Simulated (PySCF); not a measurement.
# Broadened absorption spectrum of C3H3Cl2FO

C3H3Cl2FO.
Atom-mapped SMILES: `[F:1][C:2]([Cl:3])([Cl:4])[C@@H:5]1[CH2:6][O:7]1` (hydrogens: H8 on C5; H9, H10 on C6)

Theory: TDDFT B3LYP/def2-SVPD, vertical, gas phase, core orbitals frozen in the response (PySCF 2.14.0, density-fitted response routines). Isolated species at its GFN2-xTB geometry (one conformer only). Torsions of this conformer, `[F:1][C:2]([Cl:3])([Cl:4])[C@@H:5]1[CH2:6][O:7]1`: F1–C2–C5–C6 166°.

Computed states:

| state | E (eV) | f |
| --- | --- | --- |
| S1 | 6.62 | 0.017 |
| S2 | 6.88 | 0.021 |
| S3 | 7.03 | 0.010 |
| S4 | 7.14 | 0.0064 |
| S5 | 7.31 | 0.0028 |
| S6 | 7.38 | 0.0044 |
| S7 | 7.70 | 0.0004 |
| S8 | 7.74 | 0.0081 |

Broadening: Gaussians 0.4 eV wide at half height, area fixed by f = 4.319×10⁻⁹ ∫ε dν̃. The width is an assumption, not a result. The curve ends short of the highest state used, and states not computed would add to its high-energy end.

Question: Give the broadened spectrum and its maxima.

Answer: 
```
E (eV)  ε (L mol⁻¹ cm⁻¹)
  6.02                 2
  6.07                 6
  6.12                15
  6.17                33
  6.22                70
  6.26               119
  6.31               215
  6.36               358
  6.41               550
  6.46               783
  6.51              1042
  6.56              1304
  6.61              1551
  6.66              1772
  6.70              1930
  6.75              2103
  6.80              2246
  6.85              2347
  6.90              2387
  6.95              2353
  7.00              2243
  7.05              2068
  7.09              1896
  7.14              1665
```

Maxima: 180 nm (6.90 eV), ε about 2400, made up of S1 (12%), S2 (59%) and S3 (22%) (ε in L mol⁻¹ cm⁻¹; maxima over ε = 5, shares over 10%).

Question: On this curve, what absorbance would a 10⁻³ mol/L sample give at 193 nm over a 1 cm path?

Answer: 193 nm is 6.424 eV, where ε is about 610 L mol⁻¹ cm⁻¹, so A = ε c l ≈ 0.61 (Beer–Lambert, with the gas-phase spectrum and the assumed width).

Question: What would ε be at 6.90 eV, the highest of these maxima, with half the width (0.2 eV)?

Answer: About 3220 L mol⁻¹ cm⁻¹ against 2390, a factor of about 1.3; a lone state at its own centre would give exactly 2.

Question: Coming from long wavelengths, where does ε first pass 100 L mol⁻¹ cm⁻¹?

Answer: At about 198 nm (6.25 eV), 0.37 eV below S1.

Cost: the TDDFT B3LYP/def2-SVPD run behind this (10 atoms in its input) took 50 s on one thread of Arm Neoverse N1, with a peak memory of 0.72 GiB. The host was shared with other jobs, which can slow a run.
